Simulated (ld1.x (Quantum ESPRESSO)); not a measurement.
## Pseudopotential generation for Ca: PAW, LDA (PZ), scalar-relativistic.

Ca (Z = 20), PAW, made with ld1.x (Quantum ESPRESSO) 7.5 (LDA (PZ), scalar-relativistic). Core [Ne], reference 3s2 3p6 3d0 4s2 4p0. Waves: 3s (bound): rcut 1.55, rcutus 1.85 bohr; 4s (bound): rcut 1.55, rcutus 1.85 bohr; 3p (bound): rcut 2.05, rcutus 2.60 bohr; 4p (bound, empty): rcut 2.05, rcutus 2.60 bohr; 3d (bound, empty): rcut 3.15, rcutus 3.60 bohr; 3d channel at 3.95 Ry: rcut 3.15, rcutus 3.60 bohr. Local part: all-electron potential smoothed inside 1.70 bohr (lloc = -1). Core correction: Bessel-smoothed model core, default radius (core density twice the valence density). Augmentation charge: PSQ, inside the norm-conserving radii.

All-electron outer shells of the reference configuration (LDA (PZ), scalar-relativistic, ld1.x):

```csv
shell,level (eV),outermost node (bohr),outermost maximum (bohr)
2s,-413.12,0.10,0.30
2p,-334.59,–,0.25
3s,-46.82,0.45,0.99
3p,-27.98,0.42,1.04
4s,-3.87,1.43,3.33
3d,-2.13,–,1.29
4p,-1.44,1.63,4.39
```

Problem. Is the overlap operator S = 1 + Σ q|β⟩⟨β| positive definite (Bessel basis up to 400 Ry)?

Solution. No: its lowest eigenvalue is -26.590, in the p channel, so the generalised eigenproblem breaks down once the basis is large enough.

Its largest configuration-test error is -70 meV (3s2 3p6 3d1 4s0 4p0). Test run stopped at test 7 of 9 (negative rho).

The ghost test of this file was not conclusive. Its overlap operator is not positive definite in a basis up to 400 Ry (lowest eigenvalue p -26.59), so the file is unfit for use: the generalised eigenproblem breaks down once the basis is large enough, and its test numbers describe a broken file.

Timing: the run behind this took 1.4 s (wall time) on one thread (processor not recorded).
